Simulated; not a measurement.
Consider the ligand exchange at the Si–C bond: `[SiH3][CH]1[CH2][GaH]1` + `O[Si]O` → `O[Si]O[SiH3]` + `[CH2]1[CH2][GaH]1`.

Program: an electronic-structure code. Geometries: PBE0-D4/def2-TZVP. ΔE: electronic, gas phase. CCSD(T)/CBS adds triple-zeta CCSD(T) − MP2 to the extrapolated MP2 energy (def2 sets, frozen cores). This one scheme is used for every species. DFT in def2-TZVPP. B3LYP here is the variant with VWN-RPA as its local correlation; programs differ in this. For Ga outer-core shells are correlated without core-valence functions, which leaves a few kJ/mol of doubt a bond. Scalar relativity is left out up to krypton. Each species was taken in one conformer, which may not be the lowest.

`[SiH3][CH]1[CH2][GaH]1`:

```xyz
11

Si    0.925    0.759   -0.676
C    -0.035    0.254    0.820
C    -1.369   -0.011    0.666
Ga   -0.472   -1.874   -0.511
H     0.519    2.096   -1.193
H     0.416   -0.214   -1.740
H     2.396    0.700   -0.520
H     0.459    0.001    1.752
H    -1.926    0.372   -0.184
H    -1.978   -0.399    1.478
H     1.065   -1.685    0.106
```

`O[Si]O`:

Z-matrix (Å, degrees):
```
O
Si 1 1.642
H 1 0.964 2 117.5
O 2 1.663 1 99.4 3 0.0
H 4 0.960 2 116.1 1 180.0
```

`O[Si]O[SiH3]`:

Cartesian coordinates in Å:
```
O 2.172 -1.508 0.868
Si 0.540 -1.619 0.714
O 0.176 -0.136 0.072
Si -1.092 0.778 -0.444
H 2.603 -0.692 0.593
H -1.151 2.018 0.369
H -2.368 0.030 -0.301
H -0.881 1.128 -1.871
```

`[CH2]1[CH2][GaH]1`:

```xyz
8

C    -0.527   -0.294   -0.663
C    -0.102    0.824    0.338
Ga    0.950   -0.799    0.489
H    -0.351   -0.085   -1.715
H    -1.515   -0.723   -0.510
H    -0.827    1.076    1.108
H     0.331    1.720   -0.100
H     2.041   -1.719    1.052
```

(1) Is it downhill or uphill in electronic energy at CCSD(T)/CBS, and by how much? (An estimate is asked.)

(2) What do these levels give: r2SCAN-D4, PBE0-D4, B3LYP-D4, ωB97M-V, B2PLYP, B3LYP, HF/def2-TZVPP, SCS-MP2/def2-TZVPP, CCSD(T)/def2-TZVPP, MP2/def2-QZVPP, SCS-MP2/def2-QZVPP, HF/CBS(def2)? (An estimate is asked.)

Largest T1 diagnostic among the species: 0.017.

## Answers

(1) The calculation gave: Downhill: ΔE = -8.7 kcal/mol.

(2) The calculation gave: r2SCAN-D4 -7.8, PBE0-D4 -6.9, B3LYP-D4 -5.3, ωB97M-V -9.2, B2PLYP -10.0, B3LYP -7.5, HF/def2-TZVPP -18.8, SCS-MP2/def2-TZVPP -14.9, CCSD(T)/def2-TZVPP -11.1, MP2/def2-QZVPP -13.2, SCS-MP2/def2-QZVPP -14.1, HF/CBS(def2) -19.4 kcal/mol.

In def2-TZVPP, CCSD(T) changes the Hartree–Fock value by +7.7 kcal/mol (the triples alone add +2.4 kcal/mol) and MP2 changes it by +4.5 kcal/mol. The D4 term adds +2.2 kcal/mol with B3LYP and +1.1 kcal/mol with PBE0; it sums over pairs of atoms, weighted by their polarisabilities, and B3LYP, whose exchange is more repulsive, gets the larger term.

Wall-clock times of runs on species here (5 to 11 atoms): PBE0-D4/def2-TZVPP single point (4 runs), 0.6 to 3.8 s each on 2 to 4 threads; r2SCAN-D4/def2-TZVPP single point (4 runs), 1.2 to 5.5 s each on 2 to 4 threads; wB97M-V/def2-TZVPP single point (4 runs), 2.4 to 14 s each on 2 to 4 threads; CCSD(T)/def2-TZVPP single point (4 runs), 3 s to 2.7 min each on 2 to 4 threads, plus one NVIDIA H100 GPU for one of the runs; PBE0-D4/def2-TZVP relaxation (4 runs), 5.5 to 56 s each on 2 to 4 threads; CCSD(T)/def2-QZVPP single point (2 runs), 14 s to 2.1 min each on 2 threads, plus one NVIDIA H100 GPU for one of the runs. They ran on various AMD EPYC and Arm Neoverse processors (where recorded). Some hosts and some GPUs were shared, and the program was a development build.
